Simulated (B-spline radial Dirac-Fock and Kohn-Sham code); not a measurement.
# Kohn-Sham estimates against Dirac-Fock for the levels of Np⁸⁶⁺

System: neptunium as Np⁸⁶⁺ in the configuration 1s2 2s2 2p3.

The density-functional columns are spherical, spin-unpolarised Dirac-Kohn-Sham results without Breit or QED terms: −ε is minus the orbital energy of the initial state and ΔSCF the difference of two total energies. The reference in the last column comes from Dirac-Fock energy differences between relaxed states, corrected for Breit and QED terms. All numbers are from a radial B-spline solver, in eV; a selection of levels is shown. The Kohn-Sham columns are given as differences from the reference. For the 1s level of heavy atoms much of the gap between ΔSCF and the reference is the Breit and QED part, -695.8 eV here; for other levels the error of the functional can be larger.

```
level  LDA −ε − DF  LDA ΔSCF − DF  Dirac-Fock
    K       -146.2         +720.2    129538.2
   L1       -134.8          +80.0     31958.1
 L2,3       -169.2          +64.6     28660.9
```

Values without a named source are computed, but for edge energies of neutral atoms, which are taken from tables.
